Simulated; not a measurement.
Program: an electronic-structure code.

input.yaml

```yaml
crystal:
  periodic: [false, false, false]
  atoms:
    - { symbol: Si, position_ang: [-0.6443, 0.8731, 0.9968] }
    - { symbol: "N", position_ang: [0.5561, -0.5452, -0.0279] }
    - { symbol: C, position_ang: [0.0955, -0.9177, -1.3483] }
    - { symbol: H, position_ang: [-1.8346, 0.0017, 0.9834] }
    - { symbol: H, position_ang: [-1.1712, 2.1517, 0.5401] }
    - { symbol: Cl, position_ang: [-0.0521, 0.7801, 2.9198] }
    - { symbol: H, position_ang: [1.2891, 0.5783, 0.0903] }
    - { symbol: H, position_ang: [1.0498, 1.4649, 0.4457] }
    - { symbol: H, position_ang: [0.789, -1.3819, 0.4999] }
    - { symbol: H, position_ang: [0.8647, -1.4757, -1.8897] }
    - { symbol: H, position_ang: [-0.8137, -1.5273, -1.3117] }
    - { symbol: H, position_ang: [-0.1283, -0.0021, -1.8984] }
magnetization:
  spin_polarized: true
basis:
  gaussian: { orbitals: "6-31G" }
hamiltonian:
  xc: pbe
  dispersion: d4
md:
  timestep: 0.5
  n_steps: 25
  ensemble: langevin
  temperature: 600.0
  initial_velocities: maxwell_boltzmann
  seed: 674668
```

Run as:

```bash
$ dft run input.yaml --threads 1 --pin off --max-ram 2048MiB --backend cpu --events-out ev --progress --plain --runs-dir out
```

Q: Does this input run?

A: The input was rejected before any iteration.

```
Error: YAML parse error: error: line 26 column 13: unknown variant `langevin`, expected one of nve, nve_milne, nvt_langevin, nvt_nose_hoover, npt_langevin
  --> <input>:26:13
   |
24 |   timestep: 0.5
25 |   n_steps: 25
26 |   ensemble: langevin
   |             ^ unknown variant `langevin`, expected one of nve, nve_milne, nvt_langevin, nvt_nose_hoover, npt_langevin
27 |   temperature: 600.0
28 |   initial_velocities: maxwell_boltzmann
```

Time and hardware: the PBE-D4/6-31G dynamics run behind this (12 atoms in its input) lasted 0.03 s of wall time on one thread of Arm Neoverse V1. The host was shared, and the program was a development build.
